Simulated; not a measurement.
Consider the ligand exchange at the Si–N bond: `CBN[SiH2]C` + `BN[SiH](C)C` → `BN([SiH2]C)[SiH](C)C` + `CBN`.

Calculated with an electronic-structure code (gas phase, PBE0-D4/def2-TZVP geometries, no zero-point term in ΔE). CCSD(T)/CBS adds triple-zeta CCSD(T) − MP2 to the extrapolated MP2 energy (def2 sets, frozen cores). Functionals use def2-TZVPP. B3LYP here is the variant with VWN-RPA as its local correlation; programs differ in this. Each species was taken in one conformer, which may not be the lowest.

`CBN[SiH2]C`:

Z-matrix (Å, degrees):
```
C
B 1 1.569
H 1 1.096 2 109.5
H 1 1.095 2 110.2 3 115.4
H 1 1.093 2 115.7 3 -122.0
N 2 1.406 1 122.9 3 116.4
H 2 1.204 1 119.6 3 -63.2
Si 6 1.748 2 128.1 1 -0.3
H 6 1.009 2 116.2 1 -179.8
C 8 1.864 6 112.4 2 -70.2
H 8 1.489 6 106.0 2 169.4
H 8 1.487 6 109.9 2 52.1
H 10 1.092 8 110.9 6 60.5
H 10 1.093 8 110.6 6 -179.6
H 10 1.093 8 110.8 6 -59.5
```

`BN[SiH](C)C`:

```xyz
15

B     0.575    1.843   -1.309
N    -0.312    0.771   -1.190
Si   -0.190   -0.657   -0.176
C    -1.614   -0.689    1.031
C     1.452   -0.678    0.696
H     1.585    1.849   -0.665
H     0.317    2.746   -2.055
H    -1.145    0.824   -1.762
H    -0.310   -1.848   -1.069
H    -1.595   -1.603    1.630
H    -1.565    0.166    1.712
H    -2.575   -0.652    0.512
H     1.559    0.178    1.365
H     1.534   -1.590    1.294
H     2.282   -0.661   -0.013
```

`BN([SiH2]C)[SiH](C)C`:

Cartesian coordinates in Å:
```
B 2.090 -0.983 -0.074
N 0.905 -0.227 -0.030
Si 0.499 0.519 1.507
C -0.154 -0.734 2.719
Si -0.147 -0.063 -1.433
C -0.109 1.692 -2.065
C -1.887 -0.559 -0.967
H 2.775 -1.064 0.913
H 2.421 -1.546 -1.080
H 1.699 1.202 2.054
H -0.545 1.549 1.239
H 0.596 -1.505 2.912
H -0.406 -0.258 3.671
H -1.052 -1.219 2.330
H 0.380 -0.988 -2.470
H -0.470 2.393 -1.308
H 0.907 1.983 -2.341
H -0.743 1.795 -2.949
H -1.917 -1.588 -0.602
H -2.547 -0.491 -1.836
H -2.295 0.093 -0.190
```

`CBN`:

Z-matrix (Å, degrees):
```
C
B 1 1.568
H 1 1.095 2 110.4
H 1 1.096 2 110.3 3 116.2
H 1 1.094 2 114.3 3 -121.9
N 2 1.392 1 122.0 3 122.1
H 2 1.202 1 121.0 3 -57.9
H 6 1.005 2 123.2 1 180.0
H 6 1.007 2 123.1 1 -0.0
```

Question: Is it downhill or uphill in electronic energy at CCSD(T)/CBS, and by how much? (Best estimate.)

Answer: The calculation gave: Downhill: ΔE = -1.5 kcal/mol.

Question: What do these levels give: r2SCAN-D4, B3LYP-D4, r2SCANh-D4, BHLYP-D4, ωB97X-V, revPBE, RPA@PBE/def2-TZVPP, MP2/def2-SVP, CCSD/def2-SVP, HF/def2-TZVPP, CCSD(T)/def2-TZVPP, MP2/def2-QZVPP? (Best estimate.)

Answer: the program gave: r2SCAN-D4 -1.1, B3LYP-D4 -1.4, r2SCANh-D4 -1.1, BHLYP-D4 -1.6, ωB97X-V -1.2, revPBE 0.2, RPA@PBE/def2-TZVPP -1.4, MP2/def2-SVP -1.8, CCSD/def2-SVP -1.3, HF/def2-TZVPP 0.8, CCSD(T)/def2-TZVPP -1.5, MP2/def2-QZVPP -1.9 kcal/mol.

Largest T1 diagnostic among the species: 0.011.

In def2-TZVPP, CCSD(T) changes the Hartree–Fock value by −2.2 kcal/mol (the triples alone add −0.4 kcal/mol) and MP2 changes it by −2.6 kcal/mol. The D4 term adds −2.0 kcal/mol with B3LYP and −1.2 kcal/mol with PBE0; it sums over pairs of atoms, weighted by their polarisabilities, and B3LYP, whose exchange is more repulsive, gets the larger term.

Wall times of runs on species here (9 to 21 atoms): PBE0-D4/def2-TZVPP single point (4 runs), 1.8 to 9 s each on 2 to 4 threads, plus one NVIDIA H100 GPU for one of the runs; r2SCANh-D4/def2-TZVPP single point (4 runs), 3.4 to 9.5 s each on 2 to 4 threads, plus one NVIDIA H100 GPU for one of the runs; r2SCAN-D4/def2-TZVPP single point (4 runs), 3.5 to 8.5 s each on 2 to 4 threads, plus one NVIDIA H100 GPU for one of the runs; wB97X-V/def2-TZVPP single point (4 runs), 6 to 9 s each on 2 to 4 threads, plus one NVIDIA H100 GPU for one of the runs; PBE0-D4/def2-TZVP relaxation (4 runs), 11 to 52 s each on 2 to 4 threads, plus one NVIDIA H100 GPU for one of the runs; CCSD(T)/def2-TZVPP single point (4 runs), 21 s to 13 min each on 2 to 4 threads, plus one NVIDIA H100 GPU for one of the runs. They ran on AMD EPYC 7R13 or Arm Neoverse V2 (where recorded). Some hosts and some GPUs were shared with other jobs. The program was a development build.
